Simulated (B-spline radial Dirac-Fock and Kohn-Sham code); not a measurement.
**X-ray form factors of polonium in several charge states**

Calculated with a B-spline atomic structure program, using Dirac-Fock orbitals of the configuration average with a finite nucleus.

Configurations: Po⁴²⁺ [Kr] 4d6; Po⁴³⁺ [Kr] 4d5; Po⁴⁶⁺ [Kr] 4d2. The first column is f₀ of Po⁴²⁺, the others are differences from it.

| s (Å⁻¹) | Po⁴²⁺ | Δ Po⁴³⁺ | Δ Po⁴⁶⁺ |
| --- | --- | --- | --- |
| 0 | 42.000 | -1.000 | -4.000 |
| 0.05 | 41.953 | -0.997 | -3.988 |
| 0.1 | 41.812 | -0.988 | -3.953 |
| 0.15 | 41.578 | -0.973 | -3.895 |
| 0.2 | 41.255 | -0.952 | -3.814 |
| 0.25 | 40.846 | -0.926 | -3.713 |
| 0.3 | 40.355 | -0.895 | -3.593 |
| 0.35 | 39.787 | -0.859 | -3.455 |
| 0.4 | 39.149 | -0.819 | -3.301 |
| 0.45 | 38.447 | -0.776 | -3.134 |
| 0.5 | 37.688 | -0.730 | -2.955 |
| 0.6 | 36.030 | -0.633 | -2.574 |
| 0.7 | 34.235 | -0.531 | -2.177 |
| 0.8 | 32.364 | -0.431 | -1.781 |
| 0.9 | 30.474 | -0.336 | -1.403 |
| 1 | 28.614 | -0.249 | -1.057 |
| 1.1 | 26.826 | -0.174 | -0.751 |
| 1.2 | 25.141 | -0.110 | -0.492 |
| 1.4 | 22.155 | -0.021 | -0.122 |
| 1.6 | 19.718 | +0.022 | +0.068 |
